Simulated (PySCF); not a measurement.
One ligand changed at a time: L-Ag-X. Isolated molecules, 0 K electronic values unless said otherwise. One relaxed conformer stands for each flexible species; it need not be the lowest. Multiplicities are imposed; where one is given, others were not computed.

Computed with B3LYP-D3(BJ)/def2-TZVP // r2SCAN-D4/def2-SVP (PySCF 2.14.0). All candidates: neutral, multiplicity 1. B3LYP has the VWN-RPA correlation part, as in Gaussian. 

The HOMO–LUMO gap comes out as 4.05 eV, the LUMO is -1.68 eV and the HOMO is -5.73 eV.

Task: Name which member has these values.
A. [Ag(CNH)(H)]
B. [Ag(C2H4)(CH3)]
C. [Ag(CNH)(CN)]
D. [Ag(C2H4)(OH)]

Result: B, [Ag(C2H4)(CH3)]. The others give [Ag(C2H4)(OH)]: 4.64 eV, -1.78 eV, -6.42 eV; [Ag(CNH)(H)]: 4.45 eV, -1.60 eV, -6.05 eV; [Ag(CNH)(CN)]: 5.39 eV, -2.30 eV, -7.68 eV
